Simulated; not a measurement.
ClSi, charge +1, quintet, at a GFN2-xTB geometry of the parent state (a state made from the parent by changing its charge; the spin is typed, not shown lowest); BLYP/6-311G**.

Here is a job for the program.
Input:
```yaml
crystal:
  periodic: [false, false, false]
  atoms:
    - {symbol: Si, position_ang: [-0.00000000, -0.00000000, -1.05277662]}
    - {symbol: Cl, position_ang: [0.00000000, 0.00000000, 0.86699251]}
basis:
  gaussian:
    orbitals: 6-311G__.json
hamiltonian:
  xc: blyp
total_charge: 1
magnetization: {spin_polarized: true, initial_magnetization: 4}
```
The basis file holds 6-311G** in the JSON format of the Basis Set Exchange.

Output, abridged:

```
Functional definition: BLYP
460 factors; their error is unknown
mean field evaluation 1: about -20381.7984 eV, gradient 1.7e1 eV
mean field evaluation 2: about -20382.0748 eV, gradient 1.6e1 eV
mean field evaluation 4: about -20383.3011 eV, gradient 8.8e-1 eV
mean field evaluation 8: about -20383.2933 eV, gradient 7.4e-3 eV
mean field evaluation 16: about -20383.2934 eV, gradient 8.0e-2 eV
mean field -20383.29333908 eV, -749.0722139187 hartree, gradient 9.8e-6 eV, S^2 6.001953; 1 other end points of the search recorded, 0 dependent functions left out
reference -20383.29358480 eV, -749.0722229488 hartree; 17, 13 occupied and 37, 41 virtual orbitals, 460 factors
Total energy: -20383.29358480 eV, -749.0722229488 hartree
```
